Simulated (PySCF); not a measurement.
Geometries of 3 isomers of C2H7BF2Si, from PySCF 2.14.0, PBE0-D3(BJ)/def2-SVP geometry optimisation, gas phase. One conformer each, no zero-point energy, no frequencies.

Task: Which isomer lies lowest at this level?
A.
```xyz
13
angstrom
C     -0.977   -1.125   -0.553
C     -0.523    0.175    0.117
Si     1.150   -0.044    0.996
B     -0.390    1.383   -0.848
F     -0.388    2.632   -0.409
F     -0.239    1.226   -2.153
H     -0.281   -1.427   -1.351
H     -1.970   -1.014   -1.018
H     -1.041   -1.957    0.164
H     -1.206    0.476    0.932
H      1.052   -1.183    1.959
H      2.214   -0.354   -0.007
H      1.524    1.200    1.732
```
B.
```xyz
13
angstrom
C     -1.809   -0.093   -0.203
C     -0.388   -0.515    0.157
Si     0.970    0.622   -0.500
B      2.793   -0.146   -0.029
F      2.949   -1.448    0.141
F      3.881    0.587    0.120
H     -2.555   -0.786    0.216
H     -1.959   -0.069   -1.294
H     -2.043    0.912    0.180
H     -0.171   -1.529   -0.220
H     -0.266   -0.575    1.253
H      0.837    2.008    0.052
H      0.884    0.729   -1.995
```
C.
```xyz
13
angstrom
C     -1.729    0.490   -0.055
Si    -0.538   -0.937   -0.316
C      1.206   -0.442    0.246
B      1.689    0.781   -0.566
F      2.402    0.662   -1.674
F      1.359    2.017   -0.220
H     -2.738    0.234   -0.412
H     -1.800    0.747    1.013
H     -1.390    1.387   -0.594
H     -0.973   -2.139    0.462
H     -0.490   -1.312   -1.764
H      1.133   -0.197    1.318
H      1.870   -1.309    0.111
```

Result: C. That is `B(F)(C[SiH2]C)F`, 12.2 kcal/mol below the next.

| SMILES | atoms numbered as above | E (Eh) | relative (kcal/mol) | relative (kJ/mol) | dipole (D) |
| --- | --- | --- | --- | --- | --- |
| C[SiH2]CB(F)F | [CH3:1][SiH2:2][CH2:3][B:4]([F:5])[F:6] | -593.84703 | 0.0 | 0.0 | 1.61 |
| C[C@@H]([SiH3])B(F)F | [CH3:1][C@@H:2]([SiH3:3])[B:4]([F:5])[F:6] | -593.82762 | 12.2 | 50.9 | 1.69 |
| CC[SiH2]B(F)F | [CH3:1][CH2:2][SiH2:3][B:4]([F:5])[F:6] | -593.81101 | 22.6 | 94.6 | 1.42 |

Cost: 3 timed runs behind this (PBE0-D3(BJ)/def2-SVP geometry optimisation; inputs of 13 atoms) took 40 s to 1.9 min of wall time each, on one thread of Arm Neoverse V1. The hosts were shared with other jobs.
